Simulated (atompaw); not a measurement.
**Pseudopotential generation for Ni (Z = 28): PAW (atompaw), PBE, scalar-relativistic.**

- Element: nickel (Ni)
- Generator: atompaw 4.2.0.5
- Type: PAW
- Functional: PBE
- Relativity: scalar-relativistic
- Frozen core: [Ne] 3s2
- Valence charge: 16
- Reference configuration: 3p6 3d8 4s2 4p0
- Partial waves: 4s (bound): rc 2.10 bohr; 4s channel at 0.55 Ry: rc 2.10 bohr; 3p (bound): rc 1.35 bohr; 4p (bound, empty): rc 1.45 bohr; 3d (bound): rc 1.05 bohr; 3d channel at 0.2 Ry: rc 1.05 bohr
- Local potential: troulliermartins scheme with l = 3 at 1 Ry, radius 1.68 bohr
- Core correction: smooth core density matched at 2.05 bohr
- Augmentation charge: sinc compensation charge, radius 1.60 bohr; PAW radius 2.10 bohr; waves and projectors: custom polynom2 7 10 vanderbiltortho

All-electron outer shells of the reference configuration (PBE, scalar-relativistic, ld1.x):

```json
{"shell": "2p", "level (eV)": "-844.68", "outermost node (bohr)": "–", "outermost maximum (bohr)": "0.16"}
{"shell": "3s", "level (eV)": "-111.06", "outermost node (bohr)": "0.30", "outermost maximum (bohr)": "0.64"}
{"shell": "3p", "level (eV)": "-71.39", "outermost node (bohr)": "0.27", "outermost maximum (bohr)": "0.65"}
{"shell": "3d", "level (eV)": "-8.87", "outermost node (bohr)": "–", "outermost maximum (bohr)": "0.63"}
{"shell": "4s", "level (eV)": "-5.64", "outermost node (bohr)": "0.92", "outermost maximum (bohr)": "2.24"}
{"shell": "4p", "level (eV)": "-1.22", "outermost node (bohr)": "1.00", "outermost maximum (bohr)": "3.17"}
```

(1) What does a ghost test show?

(2) Is the overlap operator S = 1 + Σ q|β⟩⟨β| positive definite (Bessel basis up to 400 Ry)?

Answers

(1) Ghost state, extra bound levels that the all-electron valence spectrum of the same l lacks: s at -322.7 eV (other channels not judged). A true bound ghost makes a file unfit for plane-wave use.

(2) Yes: its lowest eigenvalue is 0.07 (s channel).

The atompaw run behind this needed 10 s on one thread (processor not recorded).
